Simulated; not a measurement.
mer-Sm(maa)3 (C₁₅H₂₁O₉Sm). The state is a sextet with charge 0. Geometry r2SCAN-D4/def2-SVP.

```xyz
46

C     2.682   -1.905   -0.001
C     3.347   -3.158    0.507
C     3.397   -1.035   -0.830
C     2.844    0.162   -1.352
C     3.163    2.067   -2.697
C    -1.646   -0.649    3.046
C    -2.690   -1.482    3.741
C    -0.954    0.332    3.761
C     0.033    1.159    3.166
C     1.589    2.901    3.453
C    -2.505    1.484   -1.644
C    -3.239    2.795   -1.757
C    -2.810    0.446   -2.529
C    -2.169   -0.818   -2.488
C    -1.981   -2.972   -3.422
O     1.472   -1.724    0.379
O     3.677    0.860   -2.143
O     1.686    0.608   -1.149
O    -1.461   -0.905    1.805
O     0.592    2.047    4.005
O     0.418    1.135    1.969
O    -1.629    1.416   -0.712
O    -2.596   -1.686   -3.420
O    -1.268   -1.184   -1.690
Sm   -0.162   -0.143    0.098
H     3.357   -3.137    1.609
H     2.741   -4.031    0.215
H     4.372   -3.281    0.134
H     4.425   -1.270   -1.109
H     3.977    2.491   -3.298
H     2.868    2.772   -1.905
H     2.286    1.868   -3.332
H    -3.658   -1.344    3.232
H    -2.428   -2.547    3.637
H    -2.798   -1.233    4.805
H    -1.166    0.491    4.818
H     1.918    3.548    4.275
H     1.178    3.508    2.631
H     2.438    2.317    3.064
H    -3.754    3.001   -0.805
H    -2.507    3.606   -1.900
H    -3.968    2.809   -2.578
H    -3.573    0.589   -3.294
H    -2.459   -3.531   -4.235
H    -2.140   -3.485   -2.461
H    -0.898   -2.891   -3.600
```

In the def2 sets Sm takes a core potential; there is no spin–orbit coupling. Single mean-field runs in def2-SVP, def2-TZVP are fitted with def2-universal-jkfit. With an open 4f shell the SCF may have ended on a state above the lowest.

Problem. Estimate the α-spin orbital energies around the gap (eV) with PBE-D4/def2-SVP, PBE-D4/def2-TZVP, r2SCAN-D4/def2-TZVP, PBE0-D4/def2-TZVP, ωB97X-V/def2-TZVP.

Solution. 
```json
{"orbital": "HOMO−5", "PBE-D4/def2-SVP": "-5.32", "PBE-D4/def2-TZVP": "-5.43", "r2SCAN-D4/def2-TZVP": "-6.22", "PBE0-D4/def2-TZVP": "-7.69", "ωB97X-V/def2-TZVP": "-10.15"}
{"orbital": "HOMO−4", "PBE-D4/def2-SVP": "-5.29", "PBE-D4/def2-TZVP": "-5.41", "r2SCAN-D4/def2-TZVP": "-5.84", "PBE0-D4/def2-TZVP": "-7.57", "ωB97X-V/def2-TZVP": "-10.03"}
{"orbital": "HOMO−3", "PBE-D4/def2-SVP": "-5.15", "PBE-D4/def2-TZVP": "-5.29", "r2SCAN-D4/def2-TZVP": "-5.82", "PBE0-D4/def2-TZVP": "-7.48", "ωB97X-V/def2-TZVP": "-9.93"}
{"orbital": "HOMO−2", "PBE-D4/def2-SVP": "-5.13", "PBE-D4/def2-TZVP": "-5.26", "r2SCAN-D4/def2-TZVP": "-5.53", "PBE0-D4/def2-TZVP": "-6.42", "ωB97X-V/def2-TZVP": "-8.62"}
{"orbital": "HOMO−1", "PBE-D4/def2-SVP": "-5.04", "PBE-D4/def2-TZVP": "-5.17", "r2SCAN-D4/def2-TZVP": "-5.50", "PBE0-D4/def2-TZVP": "-6.40", "ωB97X-V/def2-TZVP": "-8.60"}
{"orbital": "HOMO", "PBE-D4/def2-SVP": "-5.00", "PBE-D4/def2-TZVP": "-5.11", "r2SCAN-D4/def2-TZVP": "-5.42", "PBE0-D4/def2-TZVP": "-6.31", "ωB97X-V/def2-TZVP": "-8.49"}
{"orbital": "LUMO", "PBE-D4/def2-SVP": "-4.43", "PBE-D4/def2-TZVP": "-4.52", "r2SCAN-D4/def2-TZVP": "-4.17", "PBE0-D4/def2-TZVP": "-2.53", "ωB97X-V/def2-TZVP": "-0.21"}
{"orbital": "LUMO+1", "PBE-D4/def2-SVP": "-4.26", "PBE-D4/def2-TZVP": "-4.35", "r2SCAN-D4/def2-TZVP": "-3.90", "PBE0-D4/def2-TZVP": "-2.32", "ωB97X-V/def2-TZVP": "0.03"}
{"orbital": "LUMO+2", "PBE-D4/def2-SVP": "-1.56", "PBE-D4/def2-TZVP": "-1.75", "r2SCAN-D4/def2-TZVP": "-1.63", "PBE0-D4/def2-TZVP": "-0.94", "ωB97X-V/def2-TZVP": "1.18"}
{"orbital": "LUMO+3", "PBE-D4/def2-SVP": "-1.41", "PBE-D4/def2-TZVP": "-1.58", "r2SCAN-D4/def2-TZVP": "-1.44", "PBE0-D4/def2-TZVP": "-0.71", "ωB97X-V/def2-TZVP": "1.44"}
{"orbital": "LUMO+4", "PBE-D4/def2-SVP": "-1.38", "PBE-D4/def2-TZVP": "-1.55", "r2SCAN-D4/def2-TZVP": "-1.39", "PBE0-D4/def2-TZVP": "-0.66", "ωB97X-V/def2-TZVP": "1.49"}
{"orbital": "LUMO+5", "PBE-D4/def2-SVP": "-0.14", "PBE-D4/def2-TZVP": "-0.36", "r2SCAN-D4/def2-TZVP": "0.23", "PBE0-D4/def2-TZVP": "0.28", "ωB97X-V/def2-TZVP": "1.71"}
{"orbital": "β HOMO", "PBE-D4/def2-SVP": "-5.10", "PBE-D4/def2-TZVP": "-5.24", "r2SCAN-D4/def2-TZVP": "-5.45", "PBE0-D4/def2-TZVP": "-6.32", "ωB97X-V/def2-TZVP": "-8.50"}
{"orbital": "β LUMO", "PBE-D4/def2-SVP": "-1.79", "PBE-D4/def2-TZVP": "-1.92", "r2SCAN-D4/def2-TZVP": "-1.59", "PBE0-D4/def2-TZVP": "-0.90", "ωB97X-V/def2-TZVP": "1.21"}
```

Wall times with 46 atoms in the input: PBE-D4/def2-SVP single point, 28 s; PBE-D4/def2-TZVP single point, 45 s; r2SCAN-D4/def2-TZVP single point, 53 s; PBE0-D4/def2-TZVP single point, 57 s; wB97X-V/def2-TZVP single point, 1.9 min. They ran on one NVIDIA H100 GPU, with 5 threads of AMD EPYC 7R13. Launch command: `dft run in.yaml --threads 5 --pin off --events-out ev --progress --plain --max-ram 66560MiB --backend cuda --devices 0, --max-vram 37GiB`. Each time covers all that its run computed. The hosts and some GPUs were shared with other jobs. The program was a development build.
